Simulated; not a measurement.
Consider the redistribution: `C[SiH2]C[SiH2]F` + `BCN[SiH3]` → `BCN[SiH2]C` + `F[SiH2]C[SiH3]`.

Isolated molecules relaxed with PBE0-D4/def2-TZVP; ΔE leaves out vibrations. CCSD(T)/CBS is the MP2 limit (def2-TZVPP, def2-QZVPP) plus CCSD(T) − MP2 in def2-TZVPP, frozen cores. DFT in def2-TZVPP. One conformer a species, not always the lowest.

| species | PBE energy (Eh) |
| --- | --- |
| `C[SiH2]C[SiH2]F` | -760.11164 |
| `BCN[SiH3]` | -411.71364 |
| `BCN[SiH2]C` | -451.00214 |
| `F[SiH2]C[SiH3]` | -720.82359 |

Q: Work out ΔE.

A: ΔE = (-451.00214) + (-720.82359) − (-760.11164) − (-411.71364) = -0.00045 Eh = -0.01 eV. CCSD(T)/CBS gives -0.01 eV.

Largest T1 diagnostic among the species: 0.011.

Wall times of runs on species here: CCSD(T)/def2-TZVPP single point (4 runs), 80 s to 18 min each. They ran on 2 to 4 threads of various Arm Neoverse and Intel Xeon processors. Shared hosts; development build.
